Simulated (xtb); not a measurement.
xtb input (GFN2-xTB):

```bash
xtb mol.xyz --gfn 2 --sp --chrg 1 --uhf 1
```
mol.xyz:
```
2

Ga    -0.00000000    -0.00000000    -1.36955424
Ga     0.00000000     0.00000000     1.36955424
```

Output:

```
           -------------------------------------------------
          |                Calculation Setup                |
           -------------------------------------------------

           -------------------------------------------------
          |                 G F N 2 - x T B                 |
           -------------------------------------------------

        Reference                      10.1021/acs.jctc.8b01176
      * Hamiltonian:
        H0-scaling (s, p, d)           1.850000    2.230000    2.230000
        zeta-weighting                 0.500000
      * Dispersion:
        s8                             2.700000
        a1                             0.520000
        a2                             5.000000
        s9                             5.000000
      * Repulsion:
        kExp                           1.500000    1.000000
        rExp                           1.000000
      * Coulomb:
        alpha                          2.000000
        third order                    shell-resolved
        anisotropic                    true
        a3                             3.000000
        a5                             4.000000
        cn-shift                       1.200000
        cn-exp                         4.000000
        max-rad                        5.000000

          ...................................................
          :                      SETUP                      :
          :.................................................:
          :  # basis functions                  20          :
          :  # atomic orbitals                  18          :
          :  # shells                            6          :
          :  # electrons                         5          :
          :  max. iterations                   250          :
          :  Hamiltonian                  GFN2-xTB          :
          :  restarted?                      false          :
          :  GBSA solvation                  false          :
          :  PC potential                    false          :
          :  electronic temp.          300.0000000     K    :
          :  accuracy                    1.0000000          :
          :  -> integral cutoff          0.2500000E+02      :
          :  -> integral neglect         0.1000000E-07      :
          :  -> SCF convergence          0.1000000E-05 Eh   :
          :  -> wf. convergence          0.1000000E-03 e    :
          :  Broyden damping             0.4000000          :
          :  net charge                          1          :
          :  unpaired electrons                  1          :
          ...................................................

 iter      E             dE          RMSdq      gap      omega  full diag
   1     -1.9285164 -0.192852E+01  0.257E+01    0.13       0.0  T
   2     -1.9295545 -0.103811E-02  0.185E+01    0.13       1.0  T
   3     -1.9299015 -0.346933E-03  0.199E+00    0.18       1.0  T
   4     -1.9299732 -0.717706E-04  0.541E-01    0.17       1.0  T
   5     -1.9299780 -0.477259E-05  0.247E-01    0.17       1.0  T
   6     -1.9299781 -0.563790E-07  0.490E-02    0.17       1.4  T
   7     -1.9299781 -0.878130E-08  0.326E-03    0.17      21.7  T
   8     -1.9299781  0.154254E-10  0.418E-03    0.17      16.9  T
   9     -1.9299781 -0.373714E-10  0.334E-05    0.17    2116.5  T
  10     -1.9299781 -0.155431E-14  0.229E-08    0.17  100000.0  T

   *** convergence criteria satisfied after 10 iterations ***

         #    Occupation            Energy/Eh            Energy/eV
      -------------------------------------------------------------
         1        2.0000           -0.7259399             -19.7538
         2        2.0000           -0.6794432             -18.4886
         3        0.9493           -0.4088669             -11.1258 (HOMO)
         4        0.0253           -0.4026152             -10.9557 (LUMO)
         5        0.0253           -0.4026152             -10.9557
         6                         -0.3511321              -9.5548
         7                         -0.3511321              -9.5548
         8                         -0.2707133              -7.3665
       ...                                ...                  ...
        18                          0.9909568              26.9653
      -------------------------------------------------------------
                  HL-Gap            0.0062517 Eh            0.1701 eV
             Fermi-level           -0.4751190 Eh          -12.9286 eV

 SCC (total)                   0 d,  0 h,  0 min,  0.002 sec
 SCC setup                      ...        0 min,  0.000 sec (  3.767%)
 Dispersion                     ...        0 min,  0.000 sec (  0.919%)
 classical contributions        ...        0 min,  0.000 sec (  0.541%)
 integral evaluation            ...        0 min,  0.000 sec ( 20.643%)
 iterations                     ...        0 min,  0.001 sec ( 52.055%)
 molecular gradient             ...        0 min,  0.000 sec ( 18.106%)
 printout                       ...        0 min,  0.000 sec (  3.591%)

         :::::::::::::::::::::::::::::::::::::::::::::::::::::
         ::                     SUMMARY                     ::
         :::::::::::::::::::::::::::::::::::::::::::::::::::::
         :: total energy              -1.929639460366 Eh    ::
         :: gradient norm              0.041736157029 Eh/a0 ::
         :: HOMO-LUMO gap              0.170117731938 eV    ::
         ::.................................................::
         :: SCC energy                -1.929978083472 Eh    ::
         :: -> isotropic ES            0.101999873451 Eh    ::
         :: -> anisotropic ES         -0.002355575780 Eh    ::
         :: -> anisotropic XC         -0.000704322148 Eh    ::
         :: -> dispersion             -0.000867790082 Eh    ::
         :: repulsion energy           0.000338623106 Eh    ::
         :: add. restraining           0.000000000000 Eh    ::
         :: total charge               1.000000000000 e     ::
         :::::::::::::::::::::::::::::::::::::::::::::::::::::

           -------------------------------------------------
          |                Property Printout                |
           -------------------------------------------------

    * Orbital Energies and Occupations

         #    Occupation            Energy/Eh            Energy/eV
      -------------------------------------------------------------
         1        2.0000           -0.7259399             -19.7538
         2        2.0000           -0.6794432             -18.4886
         3        0.9493           -0.4088669             -11.1258 (HOMO)
         4        0.0253           -0.4026152             -10.9557 (LUMO)
         5        0.0253           -0.4026152             -10.9557
         6                         -0.3511321              -9.5548
         7                         -0.3511321              -9.5548
         8                         -0.2707133              -7.3665
         9                         -0.2466906              -6.7128
        10                         -0.2466906              -6.7128
        11                         -0.2076915              -5.6516
        12                         -0.2076915              -5.6516
        13                         -0.1835828              -4.9955
        14                         -0.1835828              -4.9955
       ...                                ...                  ...
        18                          0.9909568              26.9653
      -------------------------------------------------------------
                  HL-Gap            0.0062517 Eh            0.1701 eV
             Fermi-level           -0.4751190 Eh          -12.9286 eV

     #   Z          covCN         q      C6AA      α(0)
     1  31 Ga       0.795     0.500   314.801    45.386
Note: The following floating-point exceptions are signalling: IEEE_DENORMAL
normal termination of xtb
     2  31 Ga       0.795     0.500   314.801    45.386

 Mol. C6AA /au·bohr⁶  :       1259.204646
 Mol. C8AA /au·bohr⁸  :     141557.486280
 Mol. α(0) /au        :         90.772414

Wiberg/Mayer (AO) data.
largest (>0.10) Wiberg bond orders for each atom

 ---------------------------------------------------------------------------
     #   Z sym  total        # sym  WBO       # sym  WBO       # sym  WBO
 ---------------------------------------------------------------------------
     1  31 Ga   0.773 --     2 Ga   0.773
     2  31 Ga   0.773 --     1 Ga   0.773
 ---------------------------------------------------------------------------

Topologies differ in total number of bonds
Writing topology from bond orders to xtbtopo.mol

molecular dipole:
                 x           y           z       tot (Debye)
 q only:        0.000       0.000      -0.000
   full:       -0.000      -0.000      -0.000       0.000
molecular quadrupole (traceless):
                xx          xy          yy          xz          yz          zz
 q only:       -3.349       0.000      -3.349       0.000       0.000       6.698
  q+dip:       -2.699       0.000      -2.699      -0.000       0.000       5.398
   full:       -0.003      -0.000      -0.003      -0.000       0.000       0.005

           -------------------------------------------------
          | TOTAL ENERGY               -1.929639460366 Eh   |
          | GRADIENT NORM               0.041736157029 Eh/α |
          | HOMO-LUMO GAP               0.170117731938 eV   |
           -------------------------------------------------

------------------------------------------------------------------------
------------------------------------------------------------------------
 total:
 SCF:
```
